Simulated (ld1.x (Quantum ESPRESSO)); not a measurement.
## Logarithmic derivatives: thorium, PAW

- Element: thorium
- Generator: ld1.x (Quantum ESPRESSO) 7.5
- Type: PAW
- Functional: LDA (PZ)
- Relativity: scalar-relativistic
- Frozen core: [Xe] 4f14 5d10
- Valence charge: 12
- Reference configuration: 5f0 6s2 6p6 6d2 7s0 7p0 (charge +2)
- Partial waves: 6s (bound): rcut 1.90, rcutus 2.25 bohr; 7s (bound, empty): rcut 1.90, rcutus 2.25 bohr; 6p (bound): rcut 2.95, rcutus 3.25 bohr; 7p (bound, empty): rcut 2.95, rcutus 3.25 bohr; 6d (bound): rcut 3.35, rcutus 4.35 bohr; 6d channel at -0.3 Ry: rcut 3.35, rcutus 4.35 bohr; 5f (bound, empty): rcut 1.00, rcutus 1.35 bohr; 5f channel at 0.3 Ry: rcut 1.00, rcutus 1.35 bohr
- Local potential: all-electron potential smoothed inside 2.65 bohr (lloc = -1)
- Core correction: Bessel-smoothed model core inside 1.35 bohr
- Augmentation charge: BESSEL, radius 1.05 bohr

The phase is arctan(r·u′/u) with u = r·R(r), unwrapped; energies in Ry, scanned from -6 to 5 Ry. A pole is an energy at which the radial function vanishes at the test radius. The pseudo phase is shifted by a multiple of π to meet the all-electron one at the reference energy, and phase errors are pseudo minus all-electron; the curves can meet again beyond the range given. Levels narrower than the energy grid can be missing from the lists of poles.

| channel | radius (bohr) | reference energy (Ry) | poles, all-electron | poles, pseudo | unbroken range about the reference energy with phases within 0.05 rad | phase error 1 Ry above the reference energy (rad) |
| --- | --- | --- | --- | --- | --- | --- |
| s | 4.68 | -1.12 | -0.82, 1.97 | -0.82, 1.49, 4.13 | below 0.1 | -0.015 |
| d | 4.68 | -1.11 | -1.01, 1.12, 4.48 | -0.97, 0.64 | -1.1 to -1.1 | -0.087 |
| f | 4.68 | -1.24 | -1.23, 0.53, 3.05 | -1.23, 0.53, 3.06 | below 4.5 | +0.000 |

The ghost test of this file was not conclusive. Its overlap operator is not positive definite in a basis up to 400 Ry (lowest eigenvalue s -0.09, p -0.11, d -1.15), so the file is unfit for use: the generalised eigenproblem breaks down once the basis is large enough, and its test numbers describe a broken file.

Phases in the s channel:

```json
{"E (Ry)": "-6.00", "all-electron": "1.474", "pseudo": "1.474"}
{"E (Ry)": "-5.48", "all-electron": "1.468", "pseudo": "1.468"}
{"E (Ry)": "-4.96", "all-electron": "1.462", "pseudo": "1.462"}
{"E (Ry)": "-4.44", "all-electron": "1.452", "pseudo": "1.452"}
{"E (Ry)": "-3.92", "all-electron": "1.443", "pseudo": "1.443"}
{"E (Ry)": "-3.40", "all-electron": "1.428", "pseudo": "1.428"}
{"E (Ry)": "-2.88", "all-electron": "1.407", "pseudo": "1.407"}
{"E (Ry)": "-2.36", "all-electron": "1.370", "pseudo": "1.370"}
{"E (Ry)": "-1.84", "all-electron": "1.285", "pseudo": "1.285"}
{"E (Ry)": "-1.32", "all-electron": "0.458", "pseudo": "0.457"}
{"E (Ry)": "-0.80", "all-electron": "-1.579", "pseudo": "-1.580"}
{"E (Ry)": "-0.28", "all-electron": "-1.767", "pseudo": "-1.774"}
{"E (Ry)": "0.24", "all-electron": "-2.223", "pseudo": "-2.386"}
{"E (Ry)": "0.76", "all-electron": "-4.317", "pseudo": "-4.449"}
{"E (Ry)": "1.28", "all-electron": "-4.605", "pseudo": "-4.668"}
{"E (Ry)": "1.80", "all-electron": "-4.693", "pseudo": "-4.774"}
{"E (Ry)": "2.32", "all-electron": "-4.750", "pseudo": "-5.012"}
{"E (Ry)": "2.84", "all-electron": "-4.813", "pseudo": "-7.541"}
{"E (Ry)": "3.36", "all-electron": "-4.947", "pseudo": "-7.772"}
{"E (Ry)": "3.88", "all-electron": "-6.319", "pseudo": "-7.834"}
{"E (Ry)": "4.40", "all-electron": "-7.638", "pseudo": "-7.873"}
{"E (Ry)": "4.92", "all-electron": "-7.765", "pseudo": "-7.910"}
```

Cost: the run behind this took 1.3 s of wall time on one thread (processor not recorded).
